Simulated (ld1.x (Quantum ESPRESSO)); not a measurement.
## PBE TM dataset for manganese, scalar-relativistic all-electron reference.

| Quantity | Value |
| --- | --- |
| Element | manganese |
| Generator | ld1.x (Quantum ESPRESSO) 7.5 |
| Type | norm-conserving Troullier–Martins (Kleinman–Bylander form) |
| Functional | PBE |
| Relativity | scalar-relativistic |
| Frozen core | [Ne] |
| Valence charge | 15 |
| Reference configuration | 3s2 3p6 3d5 4s1.5 4p0 (charge +0.5) |
| Partial waves | 3s (bound): rc 0.80 bohr; 3p (bound): rc 1.35 bohr; 3d (bound): rc 1.75 bohr |
| Local potential | all-electron potential smoothed inside 1.30 bohr (lloc = -1) |
| Core correction | Bessel-smoothed model core inside 0.70 bohr |

Occupied shells without a wave of their own: 4s. They enter only through the test configuration that unscreens the potential, and ld1.x also counts them in the model core charge.

All-electron outer shells of the reference configuration (PBE, scalar-relativistic, ld1.x):

```json
{"shell": "2p", "level (eV)": "-634.06", "outermost node (bohr)": "–", "outermost maximum (bohr)": "0.19"}
{"shell": "3s", "level (eV)": "-89.80", "outermost node (bohr)": "0.34", "outermost maximum (bohr)": "0.74"}
{"shell": "3p", "level (eV)": "-58.52", "outermost node (bohr)": "0.31", "outermost maximum (bohr)": "0.75"}
{"shell": "3d", "level (eV)": "-10.66", "outermost node (bohr)": "–", "outermost maximum (bohr)": "0.76"}
{"shell": "4s", "level (eV)": "-8.38", "outermost node (bohr)": "1.05", "outermost maximum (bohr)": "2.44"}
{"shell": "4p", "level (eV)": "-4.14", "outermost node (bohr)": "1.15", "outermost maximum (bohr)": "3.14"}
```

Results:

```json
{"Cutoffs needed": "180 Ry and over 300 Ry (the cutoffs (Ry, on a coarse ladder) from which the occupation-weighted sum of valence levels, in a spherical-Bessel basis at the reference potential, stays within 10 and 1 mRy of its value at 400 Ry)", "Ghost test": "no extra level below or beside the all-electron valence levels (s, p, d, f tested) (spherical-Bessel basis up to 400 Ry, 20 bohr box)", "Largest excitation error": "-151 meV (all-electron minus pseudo) for 3s2 3p6 3d4 4s2 4p1, out of 7 test configurations"}
```

ld1.x takes every shell without a wave as core, so the model core holds the 4s electrons as well and exchange and correlation see them twice. This cancels in the reference configuration, but the file is broken for other ones, and its errors say nothing about a proper core correction.

Generation and tests took about 1.8 s on one core of a shared server CPU.
